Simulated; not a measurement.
Program: an electronic-structure code.

Input:

```yaml
crystal:
  periodic: [false, false, false]
  atoms:
    - { symbol: Sn, position_ang: [0.431336, 0.078823, -0.185145] }
    - { symbol: H, position_ang: [0.451221, 0.054936, 1.523658] }
    - { symbol: H, position_ang: [2.044738, -0.045165, -0.752653] }
    - { symbol: H, position_ang: [-0.244157, 1.539364, -0.748844] }
    - { symbol: H, position_ang: [-0.460442, -1.254913, -0.774246] }
    - { symbol: S, position_ang: [-3.169631, 0.158955, 1.21646] }
    - { symbol: H, position_ang: [-3.374714, -1.087696, 0.731449] }
    - { symbol: H, position_ang: [-2.663951, -0.317106, 2.378322] }
basis:
  gaussian: { orbitals: def2-mTZVP }
hamiltonian:
  xc: r2scan
  dispersion: d4
neb:
  order_check: false
  images: 9
  f_tol: 0.03
  max_iterations: 3
  final_atoms:
    - { symbol: Sn, position_ang: [0.431336, 0.078823, -0.185145] }
    - { symbol: H, position_ang: [0.451221, 0.054936, 1.523658] }
    - { symbol: H, position_ang: [2.044738, -0.045165, -0.752653] }
    - { symbol: H, position_ang: [-0.244157, 1.539364, -0.748844] }
    - { symbol: H, position_ang: [-0.460442, -1.254913, -0.774246] }
    - { symbol: S, position_ang: [-3.169631, 0.158955, 1.21646] }
    - { symbol: H, position_ang: [-3.374714, -1.087696, 0.731449] }
    - { symbol: H, position_ang: [-2.663951, -0.317106, 2.378322] }
  initial_path: idpp
```

Command:

```bash
$ dft run input.yaml --threads 2 --pin off --max-ram 3072MiB --backend cpu --events-out ev --progress --plain --runs-dir out
```

**Question.** What does the program answer?

**Answer.** The program refused the input.

```
Error: invalid value for `neb.final_atoms`: is identical to crystal.atoms — the two endpoints must differ for a path to exist
```

Timing: the r2SCAN-D4/def2-mTZVP path search behind this (8 atoms in its input) lasted 0.02 s of wall time on 2 threads of Arm Neoverse V2. The host was shared, so the time is rough. The program was a development build.
